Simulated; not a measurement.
A set of 12 reactions (redistribution), with CCSD(T)/CBS values in kJ/mol:

```
                                                                                                                       reaction     ΔE
                  `[OH][Ti]([OH])([Cl])[Cl]` + `Cl[CH2][GeH]([Cl])[Cl]` → `[OH][Ti]([Cl])([Cl])[Cl]` + `[OH][GeH]([Cl])[CH2]Cl`   11.3
                                                   `CC(C)[O][InH2]` + `[NH2][SnH2][NH2]` → `CC(C)[O][InH][NH2]` + `[NH2][SnH3]`  -10.3
`[CH3][Mo]([F])(=[S])=[S]` + `CC(=O)O[Si](Cl)(OC(C)=O)OC(C)=O` → `[CH3][Mo](=[S])(=[S])[Cl]` + `CC(=O)O[Si](F)(OC(C)=O)OC(C)=O`  -74.9
                                         `C1[SiH2][AlH][SiH2]1` + `F[Si](S)(Cl)Cl` → `[SH][Al]1[SiH2]C[SiH2]1` + `F[SiH](Cl)Cl`  -68.8
                          `[NH]=[V]([NH2])([NH2])[F]` + `N[SiH]1[SiH2]CS1` → `[NH]=[V]([NH2])([NH2])[NH2]` + `F[SiH]1[SiH2]CS1`    9.3
                                                      `C[S][AlH][OH]` + `F/C=[CH]/[AlH2]` → `[OH][AlH]/[CH]=C/F` + `C[S][AlH2]`   -5.3
                                                          `CBC1[SiH2][SiH2]1` + `CB[SiH2]C` → `CB[SiH2]BC` + `CC1[SiH2][SiH2]1`  119.5
                                              `[OH][Ga]([F])[SH]` + `C[O][AlH][CH2]F` → `C[O][Ga]([F])[SH]` + `[OH][AlH][CH2]F`    0.2
                                             `C[O][SnH]([SH])[Cl]` + `[SiH3][SiH2]Cl` → `C[O][SnH]([Cl])[Cl]` + `[SiH3][SiH2]S`   10.4
                                                                          `C#CBCO` + `CB(C)O[SiH3]` → `OCBO[SiH3]` + `C#CB(C)C`    4.0
                                                        `C[Si](O)(Br)O[SiH3]` + `B[SiH2]F` → `O[Si](F)(Br)O[SiH3]` + `B[SiH2]C`   -2.0
                                          `N[SiH](O)[Si](N)(Cl)Cl` + `N[Si](N)(F)F` → `N[Si](N)(Cl)Cl` + `N[SiH](O)[Si](N)(F)F`   18.6
```

Calculated with an electronic-structure code (gas phase, PBE0-D4/def2-TZVP geometries, no zero-point term in ΔE). CCSD(T)/CBS adds triple-zeta CCSD(T) − MP2 to the extrapolated MP2 energy (def2 sets, frozen cores). This one scheme is used for every species. Double bonds are as drawn, so ΔE can hold a change between cis and trans. Functionals use def2-TZVPP. B3LYP here is the variant with VWN-RPA as its local correlation; programs differ in this. def2 core potentials past Kr. For Br, Ga, Ge, In, Mo, Sn, Ti, V outer-core shells are correlated without core-valence functions, which leaves a few kJ/mol of doubt a bond. Scalar relativity is left out up to krypton. One conformer a species, not always the lowest.

(1) Give the mean, mean absolute and largest difference (level minus CCSD(T)/CBS, kJ/mol) for: PBE0-D4, B3LYP-D4, ωB97M-V, PBE, r2SCAN, PBE0, B3LYP, MP2/def2-TZVPP, CCSD/def2-TZVPP, HF/def2-QZVPP, MP2/def2-QZVPP, HF/CBS(def2), MP2/CBS(def2), CCSD/CBS(def2). (Estimate.)

The largest T1 diagnostic in the set is 0.032, for `[NH]=[V]([NH2])([NH2])[NH2]` (customary mark 0.02).

CCSD(T)/CBS is a level of theory with its own doubt, and the functionals carry their triple-zeta basis error, so these figures describe this set and don't rank the functionals.

Answers

(1) Computed: 
```csv
level,mean,mean absolute,largest
PBE0-D4,3.1,4.5,15.8
B3LYP-D4,2.6,3.9,12.1
ωB97M-V,4.0,4.2,15.0
PBE,2.3,5.6,19.8
r2SCAN,2.5,3.8,16.5
PBE0,2.0,4.1,15.6
B3LYP,0.7,3.7,11.8
MP2/def2-TZVPP,-0.9,4.3,-22.1
CCSD/def2-TZVPP,0.2,1.6,5.4
HF/def2-QZVPP,-0.6,3.8,-9.1
MP2/def2-QZVPP,-0.9,4.2,-22.7
HF/CBS(def2),-0.6,3.8,-9.1
MP2/CBS(def2),-0.7,4.1,-22.0
CCSD/CBS(def2),0.3,0.8,5.6
```

Wall-clock times of runs on species here (5 to 23 atoms): PBE0-D4/def2-TZVPP single point (48 runs), 0.6 to 14 s each on 2 to 11 threads, plus one NVIDIA H100 GPU for 8 of the runs; B97M-V/def2-TZVPP single point (35 runs), 1.6 to 25 s each on 2 to 11 threads, plus one NVIDIA H100 GPU for 5 of the runs; wB97M-V/def2-TZVPP single point (48 runs), 2.1 to 33 s each on 2 to 11 threads, plus one NVIDIA H100 GPU for 8 of the runs; MP2/def2-QZVPP single point (46 runs), 3.2 to 61 s each on 2 to 11 threads, plus one NVIDIA H100 GPU for 10 of the runs; PBE0-D4/def2-TZVP relaxation (48 runs), 6.5 s to 5 min each on 2 to 11 threads, plus one NVIDIA H100 GPU for 10 of the runs; PBE0-D4/def2-TZVP vibrational analysis (31 runs), 24 s to 6.4 min each on 2 to 4 threads, plus one NVIDIA H100 GPU for 4 of the runs. They ran on various AMD EPYC, Arm Neoverse and Intel Xeon processors (where recorded). Some hosts and some GPUs were shared, so the times are rough. The program was a development build.
